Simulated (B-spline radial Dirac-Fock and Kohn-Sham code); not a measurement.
**How the levels of dubnium move as electrons are removed**

These are calculated numbers from a radial atomic solver; the model is Dirac-Fock energy differences between relaxed states, corrected for Breit and QED terms. Each ion is free and in its tabulated ground configuration. Electron correlation is not included.

Reference: Db⁸²⁺, [Ar] 3d5, with K 167850.4 eV, L1 38795.8 eV, L2 37835.0 eV, M1 14712.3 eV. Shifts from it, in eV (a dash: the subshell is empty, belongs to an open shell averaged over j, or its hole state is left out as unreliable):

```
  ion  configuration        K       L1       L2       M1
Db⁸³⁺       [Ar] 3d4   +276.1   +266.5   +270.7   +201.6
Db⁸⁴⁺       [Ar] 3d3        ?        ?        ?        ?
Db⁸⁵⁺       [Ar] 3d2   +836.0   +806.1   +819.3   +608.9
Db⁸⁶⁺       [Ar] 3d1  +1119.8  +1079.3  +1097.1   +814.4
Db⁸⁷⁺   [Ne] 3s2 3p6  +1406.2  +1354.7  +1377.3  +1021.3
Db⁸⁸⁺   [Ne] 3s2 3p5  +1733.0  +1623.8  +1654.7  +1209.2
Db⁸⁹⁺   [Ne] 3s2 3p4  +2062.3  +1894.6  +1934.1  +1398.0
Db⁹⁰⁺   [Ne] 3s2 3p3  +2394.1  +2167.1        –  +1587.7
Db⁹¹⁺   [Ne] 3s2 3p2  +2728.3  +2441.3  +2496.9  +1778.4
Db⁹²⁺   [Ne] 3s2 3p1  +3065.0  +2717.2  +2781.8  +1970.0
```

Problem. Give the missing shifts for Db⁸⁴⁺.

Solution. K +554.7, L1 +535.2, L2 +543.8, M1 +404.6 (eV).
